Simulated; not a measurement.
Reactions of BH$_{7}$O$_{2}$Si$_{2}$ (`O[SiH2]BO[SiH3]`).

Computed with an electronic-structure code on PBE0-D4/def2-TZVP structures; ΔE is electronic, products minus reactants. CCSD(T)/CBS is the MP2 limit (def2-TZVPP, def2-QZVPP) plus CCSD(T) − MP2 in def2-TZVPP, frozen cores. This one scheme is used for every species. DFT in def2-TZVPP. B3LYP here is the variant with VWN-RPA as its local correlation; programs differ in this. For Sc outer-core shells are correlated without core-valence functions, which leaves a few kJ/mol of doubt a bond. Scalar relativity is left out up to krypton. One conformer a species, not always the lowest. Close contacts that the SMILES don't draw, and that count in the energies: Al···F 1.96 Å in `F[CH](F)[AlH2]`.

| reaction | ωB97M-V (eV) | B3LYP-D4 (eV) | MP2/CBS(def2) (eV) |
| --- | --- | --- | --- |
| `O[SiH2]BO[SiH3]` + `CC(O)=S` → `CC(=S)O[SiH2]O` + `BO[SiH3]` | -1.13 | -1.12 | -1.22 |
| `O[SiH2]BO[SiH3]` + `O[Si](Cl)(Cl)Cl` → `[SiH3]OBCl` + `O[SiH2][Si](O)(Cl)Cl` | -0.34 | -0.41 | -0.34 |
| `O[SiH2]BO[SiH3]` + `[CH3][Sc]([F])[F]` → `CB[SiH2]O` + `[F][Sc]([F])[O][SiH3]` | -0.89 | -0.92 | -0.98 |
| `O[SiH2]BO[SiH3]` + `O[CH]([AlH2])[SiH3]` → `O[SiH2]C(O)[SiH3]` + `[AlH2][BH]O[SiH3]` | 0.00 | 0.02 | 0.01 |
| `O[SiH2]BO[SiH3]` + `CSC=N` → `CSBO[SiH3]` + `N=C[SiH2]O` | -1.20 | -1.12 | -1.22 |
| `O[SiH2]BO[SiH3]` + `O=C[CH2][ZnH]` → `O[SiH2][CH2][ZnH]` + `O=CBO[SiH3]` | -0.61 | -0.45 | -0.60 |
| `O[SiH2]BO[SiH3]` + `O[SiH](F)N[SiH3]` → `[SiH3]BO[SiH3]` + `O[SiH2]N[SiH](O)F` | -0.34 | -0.33 | -0.33 |
| `O[SiH2]BO[SiH3]` + `COCF` → `COC[SiH2]O` + `FBO[SiH3]` | -2.27 | -2.21 | -2.38 |
| `O[SiH2]BO[SiH3]` + `[NH2][ZnH]` → `O[SiH2][NH][ZnH]` + `BO[SiH3]` | -1.30 | -1.21 | -1.35 |
| `O[SiH2]BO[SiH3]` + `F[CH](F)[AlH2]` → `[AlH2][BH]O[SiH3]` + `O[SiH2]C(F)F` | 0.07 | 0.05 | 0.07 |

(1) Give the CCSD(T)/CBS values in the same order. (Estimate.)

Largest T1 diagnostic: 0.017, for `CC(O)=S`.

## Answers

(1) Computed: -1.13, -0.35, -0.94, 0.00, -1.19, -0.57, -0.33, -2.26, -1.28, 0.06 eV.

Wall-clock times of runs on species here (5 to 13 atoms): PBE0-D4/def2-TZVPP single point (29 runs), 0.75 to 14 s each on 2 to 4 threads, plus one NVIDIA H100 GPU for 3 of the runs; wB97M-V/def2-TZVPP single point (29 runs), 2.5 to 20 s each on 2 to 4 threads, plus one NVIDIA H100 GPU for 3 of the runs; MP2/def2-QZVPP single point (24 runs), 3 to 32 s each on 2 to 4 threads, plus one NVIDIA H100 GPU for 3 of the runs; PBE0-D4/def2-TZVP vibrational analysis (19 runs), 24 s to 3.2 min each on 2 to 4 threads. They ran on various AMD EPYC, Arm Neoverse and Intel Xeon processors (where recorded). Some hosts and some GPUs were shared, and the program was a development build.
